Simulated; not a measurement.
Computed with an electronic-structure code on PBE0-D4/def2-TZVP structures; ΔE is electronic, products minus reactants. CBS: MP2 limit from def2 TZ/QZ plus the TZ coupled-cluster correction, frozen cores. This one scheme is used for every species. Functionals use def2-TZVPP. One conformer a species, not always the lowest.

Consider the substitution at a C–Si bond: `C=C[Si](O)(O)C=C` + `OB(O)O` → `C=COB(O)O` + `C=C[SiH](O)O`.

Problem. Is it downhill or uphill in electronic energy at CCSD(T)/CBS, and by how much? (Best estimate.)

Solution. Computed: Uphill: ΔE = +18.0 kcal/mol.

Problem. What do these levels give: r2SCAN-D4, B2PLYP, r2SCAN, PBE0, HF/def2-TZVPP, MP2/def2-TZVPP, CCSD/def2-TZVPP, CCSD(T)/def2-TZVPP, HF/def2-QZVPP, HF/CBS(def2), MP2/CBS(def2), CCSD/CBS(def2)? (Estimate.)

Solution. Computed: r2SCAN-D4 16.0, B2PLYP 15.9, r2SCAN 15.6, PBE0 15.5, HF/def2-TZVPP 14.5, MP2/def2-TZVPP 18.9, CCSD/def2-TZVPP 17.4, CCSD(T)/def2-TZVPP 17.6, HF/def2-QZVPP 14.3, HF/CBS(def2) 14.3, MP2/CBS(def2) 19.3, CCSD/CBS(def2) 17.8 kcal/mol.

Largest T1 diagnostic among the species: 0.012.

From PBE to PBE0 (25 % exact exchange), in def2-TZVPP and without D4, ΔE moves by +0.9 kcal/mol. In def2-TZVPP, CCSD(T) changes the Hartree–Fock value by +3.1 kcal/mol (the triples alone add +0.2 kcal/mol) and MP2 changes it by +4.4 kcal/mol. The D4 term adds +1.7 kcal/mol with B3LYP and +1.0 kcal/mol with PBE0; it sums over pairs of atoms, weighted by their polarisabilities, and B3LYP, whose exchange is more repulsive, gets the larger term.

B3LYP here is the variant with VWN-RPA as its local correlation; programs differ in this.

Wall-clock times of runs on species here (7 to 15 atoms): PBE0-D4/def2-TZVPP single point (4 runs), 1.3 to 2.6 s each on 2 to 4 threads, plus one NVIDIA H100 GPU for one of the runs; PBE0-D4/def2-TZVP vibrational analysis (2 runs), 2.1 to 2.4 min each on 4 threads. They ran on various AMD EPYC and Arm Neoverse processors. The hosts and some GPUs were shared, so the times are rough. The program was a development build.
